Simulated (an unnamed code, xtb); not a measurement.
Species: TaF (charge 0, triplet). SMILES: [F][Ta]

Atoms: Ta1, F2. Bonds: Ta1-F2.

Optimised bond lengths (Å) and angles (degrees) at several levels: GFN2-xTB with xtb; SVWN5/def2-TZVP with the unnamed code; PBE0/def2-TZVP with the unnamed code.

| coordinate | GFN2-xTB | SVWN5/def2-TZVP | PBE0/def2-TZVP |
|---|---|---|---|
| Ta1-F2 | 2.068 | 1.790 | [?] |

What belongs in the gaps?


- Ta1-F2, PBE0/def2-TZVP: 1.811
